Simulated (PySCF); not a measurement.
germanium monoxide (GeO), singlet, geometry from GFN2-xTB; WB97X/aug-cc-pVDZ, TDA run with PySCF.

Starting point, a job that works:

PySCF was given this input:
```python
from pyscf import gto, scf, dft, tdscf

mol = gto.M(
    atom='''
Ge   -0.000000   -0.000000   -0.315157
O     0.000000    0.000000    1.260628
''',
    basis='aug-cc-pvdz',
    charge=0,
    spin=0,
    verbose=4,
)

mf = dft.RKS(mol)
mf.xc = 'wb97x'
mf.kernel()
td = mf.TDA()
td.nstates = 5
td.kernel()
td.analyze()
```

It converges to -2152.22578 Eh.

Edit:
```diff
 mf.xc = 'wb97x'
+mf.max_cycle = 2
 mf.kernel()
```

**Question.** What happens when this is run?

**Answer.** The response ran on an unconverged SCF. The run doesn't converge: `WARN: Ground state SCF is not converged`.

Edit:
```diff
 mf.kernel()
-td = mf.TDA()
+td = mf.TDDFT_TDA()
 td.nstates = 5
```

**Question.** What does the program do after this edit?

**Answer.** The class name is misspelt. The run stops with an error: `AttributeError: 'RKS' object has no attribute 'TDDFT_TDA'`.

Edit:
```diff
 td = mf.TDA()
-td.nstates = 5
+td.nstate = 5
 td.kernel()
```

**Question.** What happens when this is run?

**Answer.** td.nstate is no attribute, so the default of three states ran. The run ends without an error and gives excitation energies of 5.29, 5.37, 5.37 eV, where the correct input gives 5.29, 5.37, 5.37, 5.62, 5.62 eV.
